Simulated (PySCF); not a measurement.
Someone meant to run PySCF with CASSCF(8,6)/6-31G on C3H5, charge -1, singlet, geometry from GFN2-xTB (in this run its highest filled SCF level lies above zero, so its values depend strongly on the basis, on diffuse functions most of all).

Here is a job for PySCF.
```python
from pyscf import gto, scf, mcscf
import numpy

mol = gto.M(
    atom='''
C     1.24912922   -0.00081785   -0.14395728
C    -0.04376143    0.37678916    0.12723292
H     1.49612271   -0.99599889   -0.49512334
H     2.08355553    0.68163225   -0.01861477
H    -0.16401581    1.41218838    0.47686311
C    -1.20905778   -0.34420025    0.02745271
H    -2.17283379    0.08706025    0.27818432
H    -1.22068872   -1.37550835   -0.30567940
''',
    basis='6-31g',
    charge=-1,
    verbose=4,
)

mf = scf.RHF(mol)
mf.kernel()
mc = mcscf.CASSCF(mf, 6, 9)
mc.fix_spin_(ss=0.0)
mc.kernel()
occ = numpy.linalg.eigvalsh(mc.fcisolver.make_rdm1(mc.ci, mc.ncas, mc.nelecas))[::-1]
ss = mc.fcisolver.spin_square(mc.ci, mc.ncas, mc.nelecas)[0]
print('natural occupations', occ.round(4), ' <S^2>', round(ss, 4))
```

The log (banner, timings and long lists left out):

```
******** <class 'pyscf.scf.hf.RHF'> ********
method = RHF
initial guess = minao
damping factor = 0
level_shift factor = 0
DIIS = <class 'pyscf.scf.diis.CDIIS'>
diis_start_cycle = 1
diis_space = 8
diis_damp = 0
SCF conv_tol = 1e-09
SCF conv_tol_grad = None
SCF max_cycles = 50
direct_scf = True
direct_scf_tol = 1e-13
Set gradient conv threshold to 3.16228e-05
Initial guess from minao.
init E= -116.79412314668
  HOMO = -0.110352517750663  LUMO = 0.126663447047342  gap/eV = 6.44953
cycle= 1 E= -116.311548988872  delta_E= 0.483  |g|= 0.348  |ddm|= 2.43
  HOMO = 0.062939817550002  LUMO = 0.471968308303938  gap/eV = 11.13023
cycle= 2 E= -116.349706067537  delta_E= -0.0382  |g|= 0.119  |ddm|= 0.54
  HOMO = 0.01066081897023  LUMO = 0.455144299605355  gap/eV = 12.09501
cycle= 3 E= -116.35415496062  delta_E= -0.00445  |g|= 0.0305  |ddm|= 0.161
  HOMO = 0.0146359426253653  LUMO = 0.459533773019976  gap/eV = 12.10629
cycle= 4 E= -116.354590910342  delta_E= -0.000436  |g|= 0.00496  |ddm|= 0.0538
  HOMO = 0.0141384359093999  LUMO = 0.459107920436753  gap/eV = 12.10824
cycle= 5 E= -116.354610325515  delta_E= -1.94e-05  |g|= 0.00136  |ddm|= 0.0146
  HOMO = 0.0140238515010935  LUMO = 0.459192900532059  gap/eV = 12.11367
cycle= 6 E= -116.354612092561  delta_E= -1.77e-06  |g|= 0.000634  |ddm|= 0.00333
  HOMO = 0.0139487972902446  LUMO = 0.459138252070549  gap/eV = 12.11422
cycle= 7 E= -116.354612277058  delta_E= -1.84e-07  |g|= 4.96e-05  |ddm|= 0.00137
  HOMO = 0.0139420361087639  LUMO = 0.459131681474974  gap/eV = 12.11423
cycle= 8 E= -116.354612278671  delta_E= -1.61e-09  |g|= 8.59e-06  |ddm|= 0.000149
  HOMO = 0.013939683581466  LUMO = 0.459132303469474  gap/eV = 12.11431
cycle= 9 E= -116.354612278722  delta_E= -5.08e-11  |g|= 1.09e-06  |ddm|= 3.14e-05
  HOMO = 0.0139395076823592  LUMO = 0.459132120746872  gap/eV = 12.11431
Extra cycle  E= -116.354612278723  delta_E= -8.53e-13  |g|= 3.84e-07  |ddm|= 2.14e-06
converged SCF energy = -116.354612278723
Traceback (most recent call last):
  File "input.py", line 24, in <module>
  File "site-packages/pyscf/mcscf/mc1step.py", line 870, in kernel
  File "site-packages/pyscf/mcscf/casci.py", line 875, in check_sanity
  File "site-packages/pyscf/mcscf/casci.py", line 825, in ncore
AssertionError
```

**Question.** Diagnose this run.

**Answer.** The active electrons leave an odd number for the core. The run stops with an error: `AssertionError`. Mend: 8 active electrons.
```diff
 mf.kernel()
-mc = mcscf.CASSCF(mf, 6, 9)
+mc = mcscf.CASSCF(mf, 6, 8)
 mc.fix_spin_(ss=0.0)
```
The mended run converges to -116.39484 Eh.
